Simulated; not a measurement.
Values are calculated unless marked as measured or tabulated.
Tm2+, configuration [Kr] 4d10 4f13 5s1 5p6 5d1 (not the ground configuration).

Level of theory: scalar-relativistic Kohn-Sham, SCAN, spin-polarised, spherical densities, finite nucleus; open shells are filled with parallel spins first (spin-orbit coupling, left out, can overturn this in heavy ions); meta-GGA in the generalised Kohn-Sham scheme; Fermi nuclear charge, rms radius 5.2256 fm (a radial shooting solver on a logarithmic mesh with Libxc functionals).

Energy parts (Ry):
part                       energy
total                 -27130.6220
kinetic                29484.1412
electron-nucleus      -66589.6823
Hartree                10546.4800
exchange-correlation    -571.5608

Orbitals (lengths in bohr, moments of r in powers of bohr; <r^-3> diverges for s and p1/2; r(max) is where P^2 peaks):
orbital	occ.	eigenvalue (Ry)	<r^4>	<r^-3>	r(max)
1s up	1	-4364.119	8.088e-07	-	0.01261
1s down	1	-4364.107	8.088e-07	-	0.01261
2s up	1	-739.2103	0.0001248	-	0.07182
2s down	1	-739.1979	0.0001248	-	0.07182
2p up	3	-652.5550	0.00009550	15140	0.05855
2p down	3	-652.5425	0.00009549	15140	0.05855
3s up	1	-167.9602	0.004674	-	0.2029
3s down	1	-167.9185	0.004670	-	0.2029
3p up	3	-141.5401	0.004964	3286	0.2000
3p down	3	-141.4949	0.004960	3288	0.1999
3d up	5	-108.9100	0.003901	432.7	0.1635
3d down	5	-108.8687	0.003897	432.9	0.1635
4s up	1	-34.56618	0.1137	-	0.4647
4s down	1	-34.47449	0.1139	-	0.4649
4p up	3	-25.84786	0.1510	738.5	0.4859
4p down	3	-25.75809	0.1512	737.3	0.4860
4d up	5	-14.24226	0.2362	82.08	0.5016
4d down	5	-14.14513	0.2365	82.02	0.5017
4f up	7	-1.63938	1.991	11.57	0.4968
4f down	6	-1.52007	2.005	11.62	0.4968
5s up	1	-5.38351	4.161	-	1.083
5p up	3	-3.36075	8.578	93.92	1.243
5p down	3	-3.25690	8.548	94.27	1.236
5d up	1	-1.14407	62.12	4.440	1.793

The highest occupied level is 5d up at -15.566 eV. Spin moment in Bohr magnetons: 3.

Empty levels of this run are not shown, since the potential may be unsettled where no density lies.

Run time: the calculation behind this needed 0.37 s of wall time on one thread (processor not recorded).
